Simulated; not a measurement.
Consider the formal exchange of groups at a B–C bond: `BC1BOCO1` + `[SiH3][SiH2]Cl` → `B[SiH]([SiH3])Cl` + `B1COCO1`.

Computed with an electronic-structure code on PBE0-D4/def2-TZVP structures; ΔE is electronic, products minus reactants. CCSD(T)/CBS adds triple-zeta CCSD(T) − MP2 to the extrapolated MP2 energy (def2 sets, frozen cores). Functionals use def2-TZVPP. B3LYP here is the variant with VWN-RPA as its local correlation; programs differ in this.

`BC1BOCO1`:

Cartesian coordinates in Å:
```
B 0.346 0.896 -1.728
C 0.026 0.613 -0.257
B 1.068 -0.349 0.456
O 0.355 -1.224 1.192
C -1.029 -0.887 1.111
O -1.207 -0.064 0.006
H 1.298 1.578 -1.972
H -0.304 0.425 -2.612
H 0.105 1.559 0.323
H 2.257 -0.368 0.444
H -1.297 -0.382 2.051
H -1.619 -1.797 0.986
```

`[SiH3][SiH2]Cl`:

Cartesian coordinates in Å:
```
Si -0.781 -0.916 -0.046
Si 0.790 0.814 -0.088
Cl 0.558 1.959 1.614
H -0.631 -1.757 -1.265
H -2.152 -0.343 -0.013
H -0.566 -1.757 1.160
H 2.182 0.297 -0.100
H 0.599 1.704 -1.262
```

`B[SiH]([SiH3])Cl`:

Cartesian coordinates in Å:
```
B -0.025 -1.865 0.585
Si -0.910 -0.156 0.081
Si 0.786 1.414 -0.360
Cl -2.096 -0.286 -1.614
H 0.053 -2.798 -0.155
H 0.520 -1.930 1.648
H -1.767 0.377 1.176
H 1.678 0.908 -1.437
H 0.170 2.695 -0.794
H 1.591 1.642 0.870
```

`B1COCO1`:

```xyz
10

B     0.111   -0.428   -1.113
C    -0.542    0.852   -0.476
O     0.012    0.836    0.845
C     0.447   -0.457    1.122
O     0.698   -1.120   -0.114
H     0.139   -0.829   -2.234
H    -0.281    1.802   -0.948
H    -1.642    0.795   -0.446
H     1.371   -0.411    1.703
H    -0.313   -1.040    1.660
```

```
         level  ΔE (kJ/mol)  difference from CCSD(T)/CBS
     r2SCAN-D4         33.9                          0.4
       PBE0-D4         30.5                         -3.0
      B3LYP-D4         33.5                          0.0
       ωB97X-V         34.0                          0.5
        B2PLYP         35.6                          2.1
         B3LYP         34.1                          0.6
 HF/def2-TZVPP         34.2                          0.7
MP2/def2-TZVPP         38.3                          4.8
MP2/def2-QZVPP         38.7                          5.2
  HF/CBS(def2)         35.0                          1.5
   CCSD(T)/CBS         33.5                            0
```

Largest T1 diagnostic among the species: 0.014.

CCSD(T)/CBS has its own doubt, a few kJ/mol and more with outer-core shells, so smaller differences from it don't rank the levels.

Wall-clock times of runs on species here (8 to 12 atoms): PBE0-D4/def2-TZVPP single point (4 runs), 2.4 to 4.7 s each on 2 to 4 threads; B3LYP-D4/def2-TZVPP single point (4 runs), 3.8 to 7.5 s each on 2 to 4 threads; wB97X-V/def2-TZVPP single point (4 runs), 6.5 to 13 s each on 2 to 4 threads; MP2/def2-QZVPP single point (4 runs), 12 to 31 s each on 2 to 4 threads; PBE0-D4/def2-TZVP vibrational analysis (3 runs), 69 s to 3.1 min each on 2 threads; CCSD(T)/def2-TZVPP single point (4 runs), 23 s to 7.1 min each on 2 to 4 threads. They ran on various Arm Neoverse and Intel Xeon processors (where recorded). Some hosts were shared with other jobs. The program was a development build.
